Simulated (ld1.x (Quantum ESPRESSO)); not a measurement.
**promethium (Pm): TM pseudisation with PBE, fully relativistic reference atom.**

promethium, norm-conserving Troullier–Martins (Kleinman–Bylander form), made with ld1.x (Quantum ESPRESSO) 7.5 (PBE, fully relativistic). Core [Kr], reference 4d10 4f4.5 5s2 5p6 5d0.5 6s2 6p0. Waves: 5s (bound): rc 2.05 bohr; 5p (bound): rc 2.10 bohr; 4f (bound): rc 1.65 bohr; 4d (bound): rc 0.65 bohr. Local part: the d channel. Core correction: none.

Open shells are filled in proportion to 2j + 1 (rel_dist='average').

Occupied shells without a wave of their own: 5d, 6s. They enter only through the test configuration that unscreens the potential.

All-electron outer shells of the reference configuration (PBE, scalar-relativistic, ld1.x):

```tsv
shell	level (eV)	outermost node (bohr)	outermost maximum (bohr)
4s	-320.70	0.31	0.55
4p	-239.93	0.31	0.58
4d	-125.86	0.29	0.60
5s	-43.52	0.70	1.29
5p	-24.00	0.75	1.46
4f	-4.67	–	0.63
6s	-3.76	1.72	3.63
5d	-2.32	0.85	2.12
6p	-1.29	2.06	4.84
```

Question: Is a potential produced?

Answer: No. ld1.x (Quantum ESPRESSO) 7.5 stopped with "run_pseudo: Errors in PS-KS equation": the pseudo-atom solver did not find the valence states with the expected number of nodes, which is the usual sign of a ghost state. Before that it printed "Warning: n=2, l=0 expected 1 nodes, found 2".

Run time: the run behind this lasted 1.8 s of wall time on one thread (processor not recorded).
